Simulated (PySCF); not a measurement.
Removing the step error of a finite difference

System: morpholine (C$_{4}$H$_{9}$NO), singlet, at a GFN2-xTB geometry, atoms displaced at random by about 0.08 Å a coordinate. Level: PySCF with PBE0/STO-3G, gradient. Sums are taken with unrounded values, so a last digit can differ.

Central differences of the energy along x of atom 4 gave a gradient component of 0.158447 Eh/bohr at step 0.05 and 0.154930 Eh/bohr at step 0.2 (atomic units).

Problem. Extrapolate to zero step.

Solution. The leading error of a symmetric difference goes as h², so A(h) = A0 + c h². Then c = (0.154930 - (0.158447))/(0.2² - 0.05²) = -0.0938 (atomic units) and A0 = 0.158447 - c × 0.05² = 0.158682 Eh/bohr. The analytic value from the same program and level (with grid response) is 0.158679 Eh/bohr: the smaller step missed it by -0.000232, the extrapolation by 0.000003.
